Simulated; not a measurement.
The hafnium ion Hf50+, 22 electrons, occupied as [Ar] 3d4. All-electron calculation, Dirac Kohn-Sham, BP86, spin-unpolarised, spherical densities, finite nucleus; open shells fill j = l - 1/2 first; Fermi nuclear charge, rms radius 5.347 fm. Program: a radial shooting solver on a logarithmic mesh with Libxc functionals.

Spin-orbit splittings of the eigenvalues, e(l+1/2) - e(l-1/2), with zeta = 2 splitting/(2l+1) and mean radii in bohr:

shell,occ.,splitting (eV),zeta (eV),<r> j=l-1/2,<r> j=l+1/2
2p,6,1205,803.5,0.06572,0.07330
3p,6,292.6,195.1,0.1870,0.1991
3d,4,67.12,26.85,0.1721,0.1759

The calculation behind this took 0.09 s of wall time on one thread (processor not recorded).
